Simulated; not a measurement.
Candidate structures and what became of them. H8O3Si3, drawn as O[Si](O)([SiH3])O[SiH3]. Multiplicity 1 throughout.

Start A:

```xyz
14

O      1.3368    -2.0767    -0.0199
Si     0.4764    -0.3836     0.0586
O     -0.3980     1.2257    -0.0273
Si     1.9823     0.5309    -0.0042
O     -1.1518    -1.2197    -0.0195
Si    -2.7541    -0.2797     0.0055
H      2.2643    -2.1879     0.0170
H     -0.0566     2.0255    -0.0157
H      1.5010     1.8440     0.0180
H      2.8916    -0.7033    -0.1276
H      3.3808     1.1811    -0.0067
H     -3.5433    -1.5457     0.0676
H     -1.9749     1.0559     0.0529
H     -3.9547     0.5336     0.0012
```
Charge 0, spin multiplicity 1.

The numbers are results of PBE0/def2-TZVP, restricted, not measurements.

```tsv
	start	first stationary point	final structure	point group; torsions Si4-Si2-O5-Si6, H7-O1-Si2-Si4, Si4-Si2-O3-H8 (°)	ΔE (kcal/mol)
A	flat 2D drawing with 0.05 A of noise	minimum	same bonds	C1; -145, -98, -54	0.1
B	torsions set: Si4-Si2-O5-Si6 = 60 deg, H7-O1-Si2-Si4 = 180 deg, Si4-Si2-O3-H8 = -120 deg	minimum	same bonds	C1; -79, -155, -90	0.0
C	torsions set: Si4-Si2-O5-Si6 = -120 deg, H7-O1-Si2-Si4 = 0 deg, Si4-Si2-O3-H8 = 120 deg	minimum	same bonds	C1; 80, 90, 154	0.0
D	torsions set: Si4-Si2-O5-Si6 = 0 deg, H7-O1-Si2-Si4 = -120 deg, Si4-Si2-O3-H8 = 60 deg	minimum	same bonds	C1; 104, 171, 63	0.0
E	force-field geometry of the drawing	minimum	same bonds	C1; 81, 90, 154	0.0
```

ΔE is the electronic energy of the final structure above the lowest one found. Bonds are judged by distance (1.2 times the sum of covalent radii, 1.32 for bridging hydrogen, 1.5 where pieces are held stiffly; atoms across a flat four-ring of two O, N, S or halogen bridges, and doubly bridged s-block atoms, are not joined). A few starts can't show that the lowest structure is among them.
